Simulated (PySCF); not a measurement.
## Working out the ionisation energy of Rn

Rn [Rn] (1S) → Rn⁺ [Xe] 4f14 5d10 6s2 6p5 (2P). All numbers are calculated (PySCF 2.14, scalar relativity through the core potential, in def2-TZVP with the def2 core potential (60 electrons) (6s5p3d2f, 50 functions)). Frozen: 5s2 5p6 5d10. Energies in hartree (1 hartree = 27.21139 eV):

| part | Rn (lower) | Rn⁺ (upper) |
| --- | --- | --- |
| UHF | -287.542979 | -287.147464 |
| CCSD correlation | -0.142170 | -0.117644 |
| (T) | -0.004176 | -0.002932 |

**Question.** What does Hartree-Fock give?

**Answer.** (-287.147464) − (-287.542979) = 0.395515 hartree = 10.763 eV.

**Question.** What do CCSD and CCSD(T) give?

**Answer.** The CCSD correlation energies differ by 0.024526 hartree = 0.667 eV and the triples by 0.001244 hartree = 0.034 eV, so CCSD gives 11.430 eV and CCSD(T) 11.464 eV.

Reference: 10.748 eV (measured; NIST Atomic Spectra Database, ionization energies), between the lowest levels; spin-orbit coupling is absent from the calculation.

What remains against the reference includes basis incompleteness, the frozen core and higher excitations.

Time and hardware: of two of the runs behind this (PySCF), the shorter took 0.33 s of wall time and the longer 1 s, on one thread of Arm Neoverse V2. The hosts were shared, so the times are rough. Work shared with other runs, such as the integrals, isn't counted.
